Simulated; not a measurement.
An input meant for the cluster SiC4 (charge 0, singlet).

```yaml
crystal:
  periodic: [true, true, true]
  atoms:
    - {symbol: Si, position_ang: [-0.077138, -1.547872, 2.471725]}
    - {symbol: C, position_ang: [-0.032575, -0.638725, 1.025306]}
    - {symbol: C, position_ang: [0.001283, 0.041071, -0.062144]}
    - {symbol: C, position_ang: [0.036131, 0.732448, -1.169635]}
    - {symbol: C, position_ang: [0.072288, 1.413078, -2.265242]}
basis:
  gaussian: {orbitals: aug-cc-pVDZ}
hamiltonian: {xc: {name: SPW92}}
scf: {lower_state_search: light}
output: {forces: true}
```

```sh
$ dft run in.yaml --threads 4 --pin off --events-out ev --progress --plain --max-ram 4787MiB
```

Output, abridged:

```
Error: YAML parse error: error: line 2 column 3: crystal: missing field `lattice` (a structure is typed as `lattice` and `atoms`, a molecule's as `atoms` in Å alone, or read from a run's directory, `checkpoint`)
 --> <input>:2:3
1 | crystal:
2 |   periodic: [true, true, true]
3 |   atoms:
4 |     - {symbol: Si, position_ang: [-0.077138, -1.547872, 2.471725]}
```

(1) What is wrong with this run?

Answers

(1) The species is marked periodic without a cell. The input was rejected before any iteration.

The run behind this (5 atoms in its input) lasted 0.05 s of wall time on 4 threads of Intel Xeon 6975P-C. The host was shared, and the program was a development build.
